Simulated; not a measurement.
Exchange energies: the exact (Fock) value of the Kohn-Sham orbitals and density-functional approximations, in hartree. Species: Be [He] 2s2; B4+ 1s1; Sr9+ [Ar] 3d10 4s1; Cm+ [Rn] 5f7 7s2. Calculated with a radial shooting solver on a logarithmic mesh with Libxc functionals: non-relativistic Kohn-Sham, PBE, spin-polarised, spherical densities, point nucleus. Every spin shell is full or empty, so the densities are truly spherical. Functionals are evaluated on that one density, not self-consistently.

functional	Be	B4+	Sr9+	Cm+
exact	-2.65953	-1.55628	-97.8078	-462.192
LDA	-2.3099	-1.3355	-92.295	-446.00
PBEsol	-2.5167	-1.4587	-95.277	-454.48
PW91	-2.6428	-1.5297	-97.748	-462.38
PW86	-2.6792	-1.5522	-97.743	-460.13
WC	-2.5775	-1.4945	-96.776	-459.54
G96	-2.6547	-1.5509	-98.093	-464.38
r2SCAN	-2.6536	-1.5570	-97.730	-461.14
MS2	-2.6758	-1.5572	-97.305	-459.07
Tao-Mo	-2.6768	-1.5572	-97.072	-458.37

Timing: 4 timed runs behind this needed 0.06 to 0.35 s of wall time each, on one thread (processor not recorded).
